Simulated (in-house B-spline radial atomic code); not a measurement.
Successive ionisation energies of lawrencium; each step leads to the configuration of the next row (after the last: [Ne] 3s2 3p3). Dirac energy differences include first-order Breit, QED and recoil terms. NIST's values go from ground level to ground level; the uncertainty of those that are theory runs from under 0.1 % in few-electron ions to several per cent in heavy many-electron ones. Computed with a B-spline radial code for spherical atoms: Dirac-Hartree-Fock, average of the configuration, finite nuclei.

| ion | configuration | ionisation energy (eV) | tabulated value (eV) | tabulated kind | computed minus tabulated (eV) | highest orbital | largest mean radius (bohr) |
| --- | --- | --- | --- | --- | --- | --- | --- |
| Lr69+ | [Ar] 3d10 4s2 4p4 | 5357.7 | 5160 | tabulated theory | 198 | 4p3/2 | 0.26497 |
| Lr70+ | [Ar] 3d10 4s2 4p3 | 5448.3 | 5250 | tabulated theory | 198 | 4p3/2 | 0.26398 |
| Lr71+ | [Ar] 3d10 4s2 4p2 | 5539.3 | 5920 | tabulated theory | -381 | 4p3/2 | 0.263 |
| Lr72+ | [Ar] 3d10 4s2 4p1 | ? | ? | tabulated theory | ? | ? | ? |
| Lr73+ | [Ar] 3d10 4s2 | 6287.1 | 6290 | tabulated theory | -3 | 4s1/2 | 0.24 |
| Lr74+ | [Ar] 3d10 4s1 | 6388.2 | 6390 | tabulated theory | -2 | 4s1/2 | 0.23915 |
| Lr75+ | [Ar] 3d10 | 10050.5 | 9920 | tabulated theory | 130 | 3d5/2 | 0.13171 |
| Lr76+ | [Ar] 3d9 | 10250.4 | 10110 | tabulated theory | 140 | 3d5/2 | 0.13117 |
| Lr77+ | [Ar] 3d8 | 10451.8 | 10310 | tabulated theory | 142 | 3d5/2 | 0.13064 |
| Lr78+ | [Ar] 3d7 | 10655.0 | 10520 | tabulated theory | 135 | 3d5/2 | 0.1301 |
| Lr79+ | [Ar] 3d6 | 10859.7 | 10720 | tabulated theory | 140 | 3d5/2 | 0.12957 |
| Lr80+ | [Ar] 3d5 | ? | ? | tabulated theory | ? | ? | ? |
| Lr81+ | [Ar] 3d4 | 11274.1 | 11470 | tabulated theory | -196 | 3d5/2 | 0.12852 |
| Lr82+ | [Ar] 3d3 | 11483.8 | 11680 | tabulated theory | -196 | 3d5/2 | 0.128 |
| Lr83+ | [Ar] 3d2 | 11695.1 | 11910 | tabulated theory | -215 | 3d5/2 | 0.12748 |
| Lr84+ | [Ar] 3d1 | 11908.0 | 12120 | tabulated theory | -212 | 3d5/2 | 0.12696 |
| Lr85+ | [Ne] 3s2 3p6 | ? | ? | tabulated theory | ? | ? | ? |
| Lr86+ | [Ne] 3s2 3p5 | 13520.5 | 12890 | tabulated theory | 631 | 3p3/2 | 0.12593 |
| Lr87+ | [Ne] 3s2 3p4 | 13715.6 | 13090 | tabulated theory | 626 | 3p3/2 | 0.12545 |

(1) Fill in the row of Lr72+.

(2) Fill in the row of Lr80+.

(3) Fill in the row of Lr85+.

(4) Where is the largest jump?

Where a p, d or f electron is removed, the computed value is a mean over both j, so it misses the tabulated one by a part of the spin-orbit splitting; averaging over terms and missing correlation add to the gap, relatively most at low charge.

Answers

(1) ionisation energy (eV): 5630.9; tabulated value (eV): 6030; computed minus tabulated (eV): -399; highest orbital: 4p3/2; largest mean radius (bohr): 0.26202.

(2) ionisation energy (eV): 11066.1; tabulated value (eV): 10920; computed minus tabulated (eV): 146; highest orbital: 3d5/2; largest mean radius (bohr): 0.12904.

(3) ionisation energy (eV): 13326.6; tabulated value (eV): 12710; computed minus tabulated (eV): 617; highest orbital: 3p3/2; largest mean radius (bohr): 0.12645.

(4) From Lr74+ to Lr75+, by a factor of 1.57 (6388.2 to 10050 eV); the highest orbital goes from 4s1/2 to 3d5/2.

Run times: 20 timed runs behind this took 0.21 to 0.91 s of wall time each (median 0.55 s), on one thread (processor not recorded).
